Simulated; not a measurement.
Ag41+, 6 electrons, occupied as [He] 2s2 2p2. Method: non-relativistic Kohn-Sham, PBE, spin-polarised, spherical densities, point nucleus; open shells are filled with parallel spins first (spin-orbit coupling, left out, can overturn this in heavy ions); relativity is left out, which matters for an element this heavy; computed with a radial shooting solver on a logarithmic mesh with Libxc functionals.

Normalised radial functions P(r) = r R(r), r in bohr:

r           2s up   2p up  2p down
0.00165    0.3305  0.0073   0.0073
0.002048   0.4024  0.0112   0.0112
0.002541   0.4877  0.0171   0.0170
0.003154   0.5875  0.0259   0.0259
0.003914   0.7025  0.0392   0.0391
0.004897   0.8371  0.0600   0.0599
0.006078   0.9790  0.0899   0.0897
0.007543   1.1272  0.1338   0.1335
0.009362   1.2717  0.1976   0.1972
0.01162    1.3965  0.2888   0.2881
0.01442    1.4787  0.4168   0.4158
0.0179     1.4871  0.5923   0.5910
0.02221    1.3843  0.8259   0.8240
0.02757    1.1306  1.1248   1.1221
0.03421    0.6938  1.4882   1.4843
0.04246    0.0648  1.8997   1.8944
0.0527    -0.7231  2.3205   2.3136
0.06593   -1.6074  2.6961   2.6875
0.08183   -2.3644  2.9090   2.9004
0.1016    -2.8380  2.8868   2.8817
0.126     -2.8812  2.5829   2.5832
0.1564    -2.4738  2.0334   2.0391
0.1942    -1.7651  1.3667   1.3759
0.241     -1.0159  0.7557   0.7647
0.2991    -0.4520  0.3280   0.3339
0.3712    -0.1469  0.1053   0.1080
0.4606    -0.0325  0.0233   0.0241
0.5717    -0.0045  0.0032   0.0034
0.7096    -0.0003  0.0003   0.0003
0.8806    0.0000  0.0000   0.0000

2s up: eigenvalue -6404.5 eV, 1 radial node at r = 0.0433 bohr, <r> = 0.133 bohr, 90 % of the charge inside 0.204 bohr. 2p up: eigenvalue -6266.9 eV, 0 radial nodes, <r> = 0.113 bohr, 90 % of the charge inside 0.181 bohr. 2p down (empty): eigenvalue -6218.7 eV, 0 radial nodes, <r> = 0.113 bohr, 90 % of the charge inside 0.182 bohr.

The calculation behind this took 0.1 s (wall time) on one thread (processor not recorded).
